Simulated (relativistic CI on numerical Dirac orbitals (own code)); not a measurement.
## Sensitivity of the levels of Hs53+ to α and to the nuclear radius

Method of calculation: Dirac-Coulomb-Breit CI, KLI orbitals optimised for each configuration, derivatives by finite differences, unscaled Slater integrals, QED left out (own radial code, finite nucleus).

Configuration list (outside the closed core [Ar] 3d10 4p6 4d10): 4s2.4f9, 4s.4f10, 4f11, 4f10.5s, 4f9.5s2. Levels of other configurations are missing.

With x = (α/α₀)² − 1 an excitation energy changes as ω = ω₀ + qx; K = 2q/ω₀ is the relative enhancement. Terms are leading LS components, so labels can repeat. The field-shift factor is F = δν/δ⟨r²⟩ for the transition from the lowest level.

Lowest level 4s2.4f9 4I°_15/2.

| Level | ω₀ (cm⁻¹) | q (cm⁻¹) | K | F (GHz/fm²) |
| --- | --- | --- | --- | --- |
| 4s2.4f9 4F°_9/2 | 43011 | 3050 | 0.142 | 2.75 |
| 4s2.4f9 4G°_11/2 | 59457 | 8784 | 0.295 | 5.22 |
| 4s2.4f9 2P°_3/2 | 77055 | 3468 | 0.09 | 4.58 |
| 4s2.4f9 2D°_5/2 | 132701 | 14980 | 0.226 | 10.6 |
| 4s2.4f9 2F°_7/2 | 156243 | 33840 | 0.433 | 16.3 |
| 4s2.4f9 6H°_13/2 | 236527 | 248500 | 2.1 | 73.1 |
| 4s2.4f9 6H°_15/2 | 246135 | 234000 | 1.9 | 70.5 |
| 4s2.4f9 6F°_11/2 | 266552 | 252200 | 1.89 | 75.6 |
| 4s2.4f9 4F°_7/2 | 273449 | 248600 | 1.82 | 74.9 |
| 4s2.4f9 6F°_9/2 | 277328 | 252300 | 1.82 | 76.1 |
| 4s2.4f9 4K°_17/2 | 281598 | 231300 | 1.64 | 72.4 |
| 4s2.4f9 4M°_21/2 | 286649 | 227300 | 1.59 | 72.5 |
| 4s2.4f9 4L°_19/2 | 290175 | 229000 | 1.58 | 72.8 |

At this charge energies of transitions that change n are usually good to better than 1 %, and those within a shell (Δn = 0) to a few per cent.
